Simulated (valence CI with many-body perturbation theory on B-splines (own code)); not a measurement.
Results of a calculation; reference values are marked as such.
Energy levels of Rn22+

Level of theory: relativistic CI+MBPT: four valence electrons over a frozen Dirac-Fock core [Kr] 4d10 4f14, radial functions for each j: 11 s, 11 p, 10 d, 8 f, 5 g, 2 h, with the one-electron correlation potential Σ1 (screened to all orders), the two-electron term Σ2, the three-electron term Σ3, Breit, model QED; selected single and double excitations, second order for the rest, scaled by the run's own slope (own B-spline code, finite nucleus).

No measured levels were compared; by estimate levels hold to about 250 cm⁻¹ or 0.2 % of their energy and the worst to 1 %, as in measured heavy ions of charge 2 to 7. The list stops below the first excitations out of the core.

Levels 1 to 6 of 6, with energies above the lowest level, (5s^2 5p1/2^2) J=0. "Leading %" is the weight of the configuration and term that name the level; weights of strongly mixed levels are sums over their largest components and can fall short. In the jj column 3d3/2^4 stands for four electrons in 3d with j = 3/2.

```tsv
No.	Configuration	Term	J	E (cm⁻¹)	Leading %	g	Second component	Leading jj
1	5s2 5p2	3P	0	0	71		29 % 5s2 5p2 1S	5s^2 5p1/2^2 (99 %)
2	5s2 5p2	3P	1	322170	99	1.499		5s^2 5p1/2 5p3/2 (99 %)
3	5s2 5p2	1D	2	340340	62	1.183	37 % 5s2 5p2 3P	5s^2 5p1/2 5p3/2 (99 %)
4	5s2 5p2	3P	2	676810	62	1.314	37 % 5s2 5p2 1D	5s^2 5p3/2^2 (99 %)
5	5s2 5p2	1S	0	716570	70		29 % 5s2 5p2 3P	5s^2 5p3/2^2 (98 %)
6	5s 5p3	3P°	2	752700	44	1.584	34 % 5s 5p3 5S°	5s 5p1/2^2 5p3/2 (96 %)
```

The ionisation energy to 5s2 5p 2P°_1/2 of the next ion comes out as 630.62 eV (NIST: 640 ± 30 eV (theoretical)). All 6 levels together are meant to be complete up to 757670 cm⁻¹.

Run time: the run behind this took 84 s of wall time on one thread of Arm Neoverse V2. The host was shared with other jobs, which can slow a run.
